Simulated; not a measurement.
A nudged elastic band was laid between two geometries of GeH4 + H3Si (9 atoms, charge 0, multiplicity 2).

Computed with an electronic-structure code, UKS B3LYP-D4/def2-SVP.

```yaml
movable_images: 5
climbing_image: yes
spring: 5.0 eV/Å²
optimiser: quadratic models (default)
start_path: through a guess of the saddle point
force_threshold: 0.05 eV/Å
iteration_limit: 60
end_points: relaxed
```

Image 0:

```xyz
9
Properties=species:S:1:pos:R:3
Ge 0.003 0.000 -0.447
H 0.002 0.001 1.097
H 1.455 0.000 -0.961
H -0.723 1.257 -0.963
H -0.723 -1.257 -0.961
Si -0.011 0.000 4.204
H -0.769 -1.195 4.679
H 1.419 -0.067 4.630
H -0.653 1.262 4.675
```

Image 6:

```xyz
9
Properties=species:S:1:pos:R:3
Ge 0.001 0.000 -0.706
H 0.000 0.000 2.555
H 1.470 0.000 -1.194
H -0.734 1.272 -1.193
H -0.734 -1.272 -1.193
Si 0.000 0.000 4.048
H -0.759 -1.182 4.546
H 1.404 -0.066 4.545
H -0.644 1.249 4.546
```

(1) What changes between the two ends?

(2) What energy profile does the band end with?

(3) What is the geometry of the highest image?

## Answers

(1) Bonds broken: Ge1–H2. Bonds formed: H2–Si6. GeH4 + H3Si becomes GeH3 + H4Si.

(2) The run converged. The highest image is number 3 of 0 to 6, 2.5 kcal/mol above the first end and 8.3 kcal/mol above the last; the last end lies 5.9 kcal/mol below the first. A vibrational analysis at the climbing image gives 2 clearly imaginary modes (576i, 52i cm⁻¹): a point of higher order, so a lower path passes nearby.

| image | path coordinate (Å) | energy (kcal/mol) | Ge1–H2 (Å) | H2–Si6 (Å) |
| --- | --- | --- | --- | --- |
| 0 | 0.00 | 0.0 | 1.54 | 3.11 |
| 1 | 0.52 | 0.3 | 1.55 | 2.76 |
| 2 | 1.05 | 1.1 | 1.57 | 2.40 |
| 3 | 1.57 | 2.5 | 1.71 | 1.92 |
| 4 | 2.20 | -4.0 | 2.41 | 1.51 |
| 5 | 2.84 | -5.5 | 2.84 | 1.49 |
| 6 | 3.47 | -5.9 | 3.26 | 1.49 |

(3) 
```xyz
9
Properties=species:S:1:pos:R:3
Ge 0.000 0.000 -0.020
H -0.001 0.000 1.691
H 1.458 0.000 -0.530
H -0.729 1.262 -0.532
H -0.728 -1.263 -0.532
Si -0.001 0.000 3.612
H -0.764 -1.190 4.091
H 1.414 -0.067 4.083
H -0.648 1.257 4.091
```

Run time: 2.1 min on 2 threads of AMD EPYC 7R43 64-Core Processor (Zen 3), with other jobs on the host, peak memory 0.26 GiB.
